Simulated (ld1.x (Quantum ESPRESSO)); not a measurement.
Building the ultrasoft potential for P (PBEsol, non-relativistic).

Input for ld1.x (Quantum ESPRESSO) 7.5:

```
&input
   title='P', zed=15., rel=0, dft='PBESOL', iswitch=3,
   config='[Ne] 3s2 3p3',
   nld=2, rlderiv=1.65, eminld=-3.0, emaxld=5.0, deld=0.02
 /
 &inputp
   pseudotype=3, tm=.true., lloc=-1, rcloc=1.20,
   nlcc=.true., new_core_ps=.true., rcore=1.45,
   which_augfun='PSQ', rmatch_augfun=0.95,
   file_pseudopw='P.UPF', file_wfcaegen='ae.wfc', file_wfcncgen='nc.wfc', file_beta='beta', file_chi='chi', file_wfcusgen='us.wfc'
 /
4
3S  1  0   2.00   0.00  1.25  1.50  0.0
3S  1  0   0.00   4.40  1.25  1.50  0.0
3P  2  1   3.00   0.00  1.05  1.45  0.0
3P  2  1   0.00   0.05  1.05  1.45  0.0
 &test
   configts(1)='3s2 3p3'
 /
```

Command:

```bash
ld1.x < P.in > P.out
```

The program printed (shortened: banner, matrices, multipoles, cross overlaps and the repeated all-electron block are left out):

```
Program LD1 v.7.5
     --------------------------- All-electron run ----------------------------

     P

     atomic number is 15.00
     dft =PBESOL   lsd =0 sic =0 latt =0  beta=0.20 tr2=1.0E-14
     Exchange-correlation= PBESOL
                           (   1   4  10   8   0   0   0)
     mesh =1147 r(mesh) = 101.18493 a.u. xmin = -7.00 dx = 0.01250
     1 Ry =  13.60569312 eV

     n l     nl                  e(Ry)          e(Ha)          e(eV)
     1 0     1S 1( 2.00)      -152.4311       -76.2156     -2073.9314
     2 0     2S 1( 2.00)       -12.6890        -6.3445      -172.6424
     2 1     2P 1( 6.00)        -9.1392        -4.5696      -124.3453
     3 0     3S 1( 2.00)        -1.0174        -0.5087       -13.8429
     3 1     3P 1( 3.00)        -0.4035        -0.2018        -5.4903

     final scf error:  7.4E-15 reached in  27 iterations

     Etot =    -680.924439 Ry,    -340.462219 Ha,   -9264.448957 eV

     Ekin =     679.843497 Ry,     339.921748 Ha,    9249.741991 eV
     Encl =   -1622.338653 Ry,    -811.169327 Ha,  -22073.041860 eV
     Eh   =     306.209744 Ry,     153.104872 Ha,    4166.195804 eV
     Exc  =     -44.639026 Ry,     -22.319513 Ha,    -607.344892 eV

     normalization and overlap integrals

     s(1S/1S) =  1.000000  <r> =   0.1041  <r2> =    0.0146  r(max) =   0.0684
     s(2S/2S) =  1.000000  <r> =   0.5224  <r2> =    0.3254  r(max) =   0.4187
     s(2P/2P) =  1.000000  <r> =   0.4862  <r2> =    0.2968  r(max) =   0.3559
     s(3S/3S) =  1.000000  <r> =   1.9032  <r2> =    4.2188  r(max) =   1.5753
     s(3P/3P) =  1.000000  <r> =   2.3701  <r2> =    6.7629  r(max) =   1.8302

     ------------------------ End of All-electron run ------------------------

     --------------------- Generating US pseudopotential ---------------------

      Generating local potential from pseudized AE potential:
      Matching radius rcloc =   1.2000

      Local pseudo, rcloc= 1.212 Estimated cut-off energy=    16.15 Ry

      Computing core charge for nlcc:

       r > 1.46 : true rho core
      Core charge pseudized with two Bessel functions
      Integrated core pseudo-charge :   1.08
      Wfc-us  3S rcutus= 1.517  Estimated cut-off energy=    19.04 Ry
      Wfc-us  3S rcutus= 1.517  Estimated cut-off energy=    30.86 Ry
      Wfc-us  3P rcutus= 1.443  Estimated cut-off energy=    34.48 Ry
      Wfc-us  3P rcutus= 1.443  Estimated cut-off energy=    35.08 Ry

     Q pseudized with Bessel functions
     Expected ecutrho=     272.2969 due to l1=  1   l2=  1

     ------------------- End of pseudopotential generation -------------------

     Computing logarithmic derivative in   1.64579
     Computing logarithmic derivative in   1.64579
     Computing the partial wave expansion
     R is outside the sphere for l=    0 j= 0.00
     R is outside the sphere for l=    0 j= 0.00
     R is outside the sphere for l=    1 j= 0.00
     R is outside the sphere for l=    1 j= 0.00

     ---------------------- Testing the pseudopotential ----------------------

     P

     atomic number is 15.00   valence charge is  5.00
     dft =PBESOL   lsd =0 sic =0 latt =0  beta=0.20 tr2=1.0E-14
     mesh =1147 r(mesh) = 101.18493 xmin = -7.00 dx = 0.01250

     n l     nl             e AE (Ry)        e PS (Ry)    De AE-PS (Ry)
     1 0     3S   1( 2.00)       -1.01743       -1.01743        0.00000
     2 1     3P   1( 3.00)       -0.40353       -0.40353        0.00000

     eps = 3.0E-18  iter =  1

     Etot =    -680.924439 Ry,    -340.462219 Ha,   -9264.448957 eV
     Etotps =   -13.871858 Ry,      -6.935929 Ha,    -188.736237 eV

     Ekin =       4.441284 Ry,       2.220642 Ha,      60.426747 eV
     Encl =     -27.629899 Ry,     -13.814949 Ha,    -375.923927 eV
     Ehrt =      10.426513 Ry,       5.213257 Ha,     141.859936 eV
     Ecxc =      -4.245407 Ry,      -2.122703 Ha,     -57.761703 eV
     (Ecc =      -1.026271 Ry,      -0.513136 Ha,     -13.963131 eV)
     Epseu=       3.135651 Ry,       1.567826 Ha,      42.662709 eV

     ---------------------- End of pseudopotential test ----------------------
```

Generation and configuration tests took about 0.79 s on one core of a shared server CPU.

Transferability test of the new file with ld1.x, input:

```
&input
   title='P', zed=15., rel=0, dft='PBESOL', iswitch=2,
   config='[Ne] 3s2 3p3'
 /
 &test
   file_pseudo='P.UPF', nconf=8,
   configts(1)='3s2 3p3',
   configts(2)='3s2 3p2',
   configts(3)='3s2 3p1',
   configts(4)='3s2 3p0',
   configts(5)='3s1 3p4',
   configts(6)='3s0 3p5',
   configts(7)='3s2 3p3.3',
   configts(8)='3s1 3p3'
 /
```

```bash
ld1.x < P.test.in > P.test.out
```

Pseudopotential blocks of its output, shortened (energy terms left out):

```
     ---------------------- Testing the pseudopotential ----------------------

     n l     nl             e AE (Ry)        e PS (Ry)    De AE-PS (Ry)
     1 0     3S   1( 2.00)       -1.01743       -1.01743        0.00000
     2 1     3P   1( 3.00)       -0.40353       -0.40353        0.00000

     eps = 1.1E-17  iter =  1

     Etot =    -680.924439 Ry,    -340.462219 Ha,   -9264.448957 eV
     Etotps =   -13.871858 Ry,      -6.935929 Ha,    -188.736237 eV

     ---------------------- End of pseudopotential test ----------------------

          ---------------------- Testing the pseudopotential ----------------------

     n l     nl             e AE (Ry)        e PS (Ry)    De AE-PS (Ry)
     1 0     3S   1( 2.00)       -1.70123       -1.70147        0.00024
     2 1     3P   1( 2.00)       -1.04311       -1.04314        0.00003

     eps = 4.0E-16  iter =  7

     Etot =    -680.210747 Ry,    -340.105374 Ha,   -9254.738686 eV
     Etotps =   -13.158158 Ry,      -6.579079 Ha,    -179.025865 eV
     dEtot_ae =       0.713692 Ry
     dEtot_ps =       0.713699 Ry,   Delta E=      -0.000007 Ry

     ---------------------- End of pseudopotential test ----------------------
```

The test run then stopped with an error in chargeps: “negative rho”.
